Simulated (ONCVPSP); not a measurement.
**radium: excitation energies, all-electron against ONCV**

* Element: Ra (Z = 88)
* Generator: ONCVPSP 4.0.1
* Type: optimised norm-conserving Vanderbilt (ONCV)
* Functional: PBE
* Relativity: scalar-relativistic
* Frozen core: [Xe] 4f14 5d10 6s2
* Valence charge: 8
* Reference configuration: 6p6 7s1 7p1
* Partial waves: 7s: rc 4.00 bohr, ncon 4, nbas 7, qcut 1.4 1/bohr, 2 projectors, debl 3.4 Ha; 6p+7p: rc 3.10 bohr, ncon 5, nbas 10, qcut 5.4 1/bohr, 2 projectors; d scattering state at 0.05 Ha: rc 3.30 bohr, ncon 4, nbas 7, qcut 2.7 1/bohr, 1 projector
* Local potential: polynomial inside 1.95 bohr (lpopt 4, dvloc0 6 Ha)
* Core correction: none

Energies are relative to the spin-unpolarised reference configuration 6p6 7s1 7p1; without spin polarisation the order of configurations can differ from experiment.

| valence configuration | charge | ΔE all-electron (eV) | error AE − PS (meV) |
| --- | --- | --- | --- |
| 6p6 7s1 7p0 | +1 | 3.104 | +0.1 |
| 6p6 7s0 7p0 | +2 | 13.251 | +18 |
| 6p6 6d0.5 7s1.5 7p0 | 0 | -1.354 | +4.4 |

(1) What are ΔE and the potential's error for 6p6 7s2 7p0?

Levels in the configuration 6p6 7s0 7p0:

```csv
level,all-electron (eV),pseudo (eV)
6p,-28.659,-28.592
```

Note: no bound ghost flagged; GHOST(+) flagged for s at 88.9 eV.

## Answers

(1) ΔE = -2.341 eV all-electron; the error (AE − PS) is +2.1 meV.

Cost: the ONCVPSP run behind this took 4.1 s (wall time) on one thread (processor not recorded).
